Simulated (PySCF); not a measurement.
Computed magnetic data of one metal complex (SC-NEVPT2 in the d shell, PySCF, with spin-orbit coupling):

| T / K | χT / cm³ K mol⁻¹ | μeff / μB |
| --- | --- | --- |
| 2 | 0.054 | 0.66 |
| 5 | 0.134 | 1.04 |
| 10 | 0.269 | 1.47 |
| 20 | 0.538 | 2.07 |
| 30 | 0.806 | 2.54 |
| 50 | 1.321 | 3.25 |
| 75 | 1.836 | 3.83 |
| 100 | 2.174 | 4.17 |
| 150 | 2.517 | 4.49 |
| 200 | 2.674 | 4.62 |
| 250 | 2.769 | 4.71 |
| 300 | 2.838 | 4.76 |

Powder magnetisation at 2 K: 0.02 μB at 0.5 T, 0.05 μB at 1 T, 0.10 μB at 2 T, 0.14 μB at 3 T, 0.24 μB at 5 T, 0.34 μB at 7 T.

**Question.** Which of these complexes, all computed at model or optimised geometries, gave the data?
A. NiCl2 (d8, linear)
B. [NiF5]3- (d8, square pyramidal)
C. [Ni(NCO)4]2- (d8, tetrahedral)
D. TiBr2 (d2, linear)

**Answer.** A. NiCl2 (d8, linear) has NEVPT2: 2S+1 = 3, 4.76 μB at 300 K, 1.47 μB at 10 K, 0.34 μB at 7 T. The others: [Ni(NCO)4]2- (d8, tetrahedral) has NEVPT2: 2S+1 = 3, 3.73 μB at 300 K, 2.44 μB at 10 K, 0.87 μB at 7 T; TiBr2 (d2, linear) has NEVPT2: 2S+1 = 3, 3.06 μB at 300 K, 0.69 μB at 10 K, 0.07 μB at 7 T; [NiF5]3- (d8, square pyramidal) has NEVPT2: 2S+1 = 3, 3.58 μB at 300 K, 2.37 μB at 10 K, 0.82 μB at 7 T.

Time and hardware: 4 timed runs behind this (inputs of 3 to 13 atoms) took 3.3 to 36 s of wall time each, on one thread of various AMD EPYC, Arm Neoverse and Intel Xeon processors. The hosts were shared, so the times are rough.
